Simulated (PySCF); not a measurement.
NICS in isomers of C5H6NOP.

Definitions: NICS(0) = −σiso at the ring centroid; NICS(1) = −σiso and NICS(1)zz = −σzz at ±1 Å along the ring normal z. Level: GIAO PBE0/pcSseg-1 (PySCF, non-relativistic, gas phase) on the GFN2-xTB geometries, one conformer each. Atom numbers follow the mapped SMILES.

Task: Order these rings by mean NICS(1)zz, lowest (most negative) first (ppm).
A. ring C4–C5–P6–C7–N8 in `[CH3:1][C:2](=[O:3])[c:4]1[cH:5][p:6][cH:7][nH:8]1`
B. ring C3–C4–N5–C6–C7–P8 in `[CH3:1][O:2][c:3]1[cH:4][n:5][cH:6][cH:7][p:8]1`
C. ring C3–C4–P5–C6–C7–N8 in `[CH3:1][O:2][c:3]1[cH:4][p:5][cH:6][cH:7][n:8]1`

Result: A (-27.8), B (-25.7), C (-23.3).

| SMILES | ring | NICS(0) | NICS(1) | NICS(1)zz | HOMA | rms pucker (Å) | ring atoms with four or more neighbours |
| --- | --- | --- | --- | --- | --- | --- | --- |
| CC(=O)c1cpc[nH]1 | 5-membered ring with N and P; formal bonds all aromatic | -12.2 | -11.5 | -27.8 | 0.90 | 0.00 | 0 |
| COc1cnccp1 | 6-membered ring with N and P; formal bonds all aromatic | -7.1 | -10.5 | -25.7 | 0.89 | 0.00 | 0 |
| COc1cpccn1 | 6-membered ring with N and P; formal bonds all aromatic | -6.1 | -9.6 | -23.3 | 0.94 | 0.00 | 0 |

NICS(0) gives the same order. The isotropic NICS(1) gives the same order. HOMA uses Krygowski's 1993 parameters. NICS(1) and NICS(1)zz are means over the two faces.

Cost: 3 timed runs behind this (PBE0/pcSseg-1 NMR shielding; inputs of 14 atoms) took 28 to 75 s of wall time each, on one thread (processor not recorded).
